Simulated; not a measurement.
Species: Sg III. Configuration: [Rn] 5f14 6d3 7f1 (not the ground configuration). All-electron calculation, scalar-relativistic Kohn-Sham, PBE, spin-unpolarised, spherical densities, finite nucleus; Fermi nuclear charge, rms radius 5.97 fm (estimated from 0.836 A^(1/3) + 0.57 fm). Program: a radial shooting solver on a logarithmic mesh with Libxc functionals.

X-ray form factor f0, the Fourier transform of the density (f0(0) = 104):

sin(theta)/lambda (1/angstrom),f0 (electrons)
0.05,102.160
0.1,99.509
0.15,95.581
0.2,90.977
0.25,86.136
0.3,81.320
0.4,72.398
0.5,64.793
0.6,58.465
0.8,48.763
1,41.771
1.25,35.365
1.5,30.387
2,22.540

Timing: the calculation behind this took 0.19 s (wall time) on one thread (processor not recorded).
